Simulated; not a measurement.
Bk80+, configuration [Ne] 3s2 3p5.

All-electron calculation, non-relativistic Kohn-Sham, LDA (Slater exchange, Perdew-Wang correlation), spin-unpolarised, spherical densities, point nucleus; relativity is left out, which matters for an element this heavy. Program: a radial shooting solver on a logarithmic mesh with Libxc functionals.

Energy parts (eV):
total: -568908.11
kinetic: 568857.22
electron-nucleus: -1179155.25
Hartree: 46738.37
exchange-correlation: -5348.45

Orbitals (lengths in bohr, moments of r in powers of bohr; r(max) is where P^2 peaks):
| orbital | occ. | eigenvalue (eV) | r(max) | <1/r> |
|---|---|---|---|---|
| 1s | 2 | -119264.3 | 0.01035 | 96.41 |
| 2s | 2 | -26570.79 | 0.05566 | 23.16 |
| 2p | 6 | -26052.42 | 0.04302 | 23.15 |
| 3s | 2 | -10996.01 | 0.1442 | 9.836 |
| 3p | 5 | -10791.75 | 0.1342 | 9.799 |
| 3d | 0 | -10474.23 | 0.1029 | 9.699 |
| 4s | 0 | -5961.962 | 0.2796 | 5.381 |

The highest occupied level is 3p at -10791.8 eV. Summed over all electrons, <r^2> = 0.1986 bohr^2, which gives a Langevin (diamagnetic) susceptibility term of -0.157 x 10^-6 cm^3/mol.

The calculation behind this took 0.06 s on one thread (processor not recorded).
